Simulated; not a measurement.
Saddle search on C4H13SSn, doublet by partitioned rational-function steps on PBE0-D4/def2-TZVP gradients, from this start:

```xyz
19
angstrom
H -1.8741 0.3830 1.4283
C -0.8295 -0.9113 1.4305
Sn 0.4452 -0.1788 -0.1353
C -0.7549 -0.0087 -1.9113
C 1.2121 1.7271 0.4908
C 2.0455 -1.5963 -0.4332
S -2.7598 1.5060 1.3365
H -0.5370 -0.8332 2.4860
H -1.5592 -1.7106 1.2457
H -1.1999 -0.9811 -2.1688
H -1.5596 0.7201 -1.7369
H -0.1441 0.3330 -2.7597
H 1.8538 2.1610 -0.2895
H 0.3696 2.4073 0.6813
H 1.8022 1.6195 1.4124
H 2.7303 -1.2292 -1.2107
H 2.6109 -1.7340 0.4988
H 1.6415 -2.5682 -0.7487
H -3.4929 0.8946 0.3840
```

| step | energy less the last (meV) | largest force (eV/Å) | curvature followed (eV/Å²) |
| --- | --- | --- | --- |
| 1 | 18.6 | 0.300 | -6.53 |
| 2 | 1.7 | 0.127 | -6.31 |
| 3 | 1.3 | 0.131 | -6.20 |
| 4 | 0.3 | 0.087 | -6.51 |
| 5 | 0.4 | 0.069 | -6.39 |
| 6 | 0.1 | 0.030 | -6.26 |
| 7 | 0.1 | 0.036 | -6.25 |
| 8 | 0.0 | 0.013 | -6.24 |

The search ended at:

```
19
angstrom
H -1.8652 0.3645 1.4119
C -0.8320 -0.8750 1.4206
Sn 0.4468 -0.1656 -0.1375
C -0.7316 0.0183 -1.9145
C 1.2375 1.7243 0.4773
C 2.0225 -1.5977 -0.4258
S -2.8298 1.4365 1.3641
H -0.5428 -0.7936 2.4666
H -1.5422 -1.6797 1.2407
H -1.1910 -0.9383 -2.1681
H -1.5156 0.7594 -1.7546
H -0.1089 0.3386 -2.7511
H 1.9043 2.1241 -0.2879
H 0.4174 2.4259 0.6337
H 1.7973 1.6183 1.4076
H 2.6843 -1.2623 -1.2258
H 2.6048 -1.7085 0.4895
H 1.6052 -2.5677 -0.6978
H -3.5610 0.7783 0.4512
```

Cost: the run behind this (19 atoms in its input) took 95 s on 4 threads of AMD EPYC 7R13. Command: `dft run in.yaml --threads 4 --pin off --events-out ev --progress --plain --max-ram 66560MiB --backend cpu`. The host was shared, and the program was a development build.
